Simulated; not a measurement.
Consider the substitution at a C–Ge bond: `[CH3][GeH]([CH3])[C]#N` + `O[SiH](Cl)Cl` → `CO[SiH](Cl)Cl` + `[CH3][GeH2][C]#N`.

Computed with an electronic-structure code on PBE0-D4/def2-TZVP structures; ΔE is electronic, products minus reactants. CBS: MP2 limit from def2 TZ/QZ plus the TZ coupled-cluster correction, frozen cores. This one scheme is used for every species. Functionals use def2-TZVPP. B3LYP here is the variant with VWN-RPA as its local correlation; programs differ in this. For Ge outer-core shells are correlated without core-valence functions, which leaves a few kJ/mol of doubt a bond. Scalar relativity is left out up to krypton. One conformer a species, not always the lowest.

`[CH3][GeH]([CH3])[C]#N`:

```xyz
12

C    -1.161   -0.815    1.004
Ge   -0.034    0.541    0.186
C     1.680   -0.144   -0.424
C    -0.976    1.175   -1.387
N    -1.535    1.528   -2.330
H    -2.129   -0.393    1.272
H    -0.682   -1.199    1.906
H    -1.316   -1.640    0.309
H     0.125    1.778    1.084
H     1.525   -0.968   -1.121
H     2.259   -0.504    0.427
H     2.245    0.641   -0.927
```

`O[SiH](Cl)Cl`:

Z-matrix (Å, degrees):
```
Si
Cl 1 2.042
Cl 1 2.041 2 107.4
O 1 1.621 2 111.2 3 -121.9
H 1 1.467 2 109.8 3 119.4
H 4 0.959 1 119.4 2 59.9
```

`CO[SiH](Cl)Cl`:

```xyz
9

C     1.126    0.835    0.057
O     0.443   -0.263    0.631
Si   -0.959   -0.890    0.136
Cl   -2.444    0.512    0.200
Cl   -0.820   -1.546   -1.794
H     0.507    1.736    0.081
H     2.029    1.007    0.643
H     1.408    0.620   -0.978
H    -1.290   -2.011    1.023
```

`[CH3][GeH2][C]#N`:

Cartesian coordinates in Å:
```
C -0.552 -1.044 0.575
Ge 0.726 0.315 0.036
C -0.173 1.505 -1.193
N -0.732 2.199 -1.922
H -1.409 -0.577 1.061
H -0.081 -1.736 1.273
H -0.897 -1.598 -0.298
H 1.921 -0.257 -0.734
H 1.196 1.192 1.201
```

Task: Is it downhill or uphill in electronic energy at CCSD(T)/CBS, and by how much? (Estimate.)

Result: the program gave: Uphill: ΔE = +0.93 eV.

Task: What do these levels give: revPBE-D4, PBE0-D4, r2SCANh-D4, PBE-QIDH, PBE0, B3LYP, r2SCANh, BHLYP, CAM-B3LYP, HF/def2-TZVPP, SCS-MP2/def2-QZVPP, MP2/CBS(def2)? (Best estimate.)

Result: The calculation gave: revPBE-D4 0.86, PBE0-D4 0.90, r2SCANh-D4 0.91, PBE-QIDH 0.95, PBE0 0.91, B3LYP 0.84, r2SCANh 0.91, BHLYP 0.84, CAM-B3LYP 0.83, HF/def2-TZVPP 0.78, SCS-MP2/def2-QZVPP 0.93, MP2/CBS(def2) 1.01 eV.

Largest T1 diagnostic among the species: 0.012.

In def2-TZVPP, CCSD(T) changes the Hartree–Fock value by +0.15 eV (the triples alone add +0.01 eV) and MP2 changes it by +0.23 eV. At CCSD(T), def2-SVP lies −0.25 eV from the extrapolated value and def2-TZVPP −0.00 eV. Leaving LDA and LC-ωPBE aside and taking each functional with its dispersion term where it has one, the values, not all of them listed here, spread over 0.14 eV, from BLYP-D4 to PBE-QIDH.

Wall times of runs on species here (6 to 12 atoms): BLYP-D4/def2-TZVPP single point (4 runs), 2 to 4.2 s each on 2 to 4 threads; PBE-D4/def2-TZVPP single point (4 runs), 2.5 to 4.3 s each on 2 to 4 threads; LC-wPBE/def2-TZVPP single point, 5 s on 2 threads; PBE0-D4/def2-TZVP relaxation (4 runs), 23 to 54 s each on 2 to 4 threads; CCSD(T)/def2-QZVPP single point, 1.9 min on one NVIDIA H100 GPU, with 2 threads; PBE0-D4/def2-TZVP vibrational analysis (3 runs), 2.3 to 4.5 min each on 2 to 4 threads. The processor was Arm Neoverse V1 (where recorded). Some hosts and some GPUs were shared with other jobs. The program was a development build.
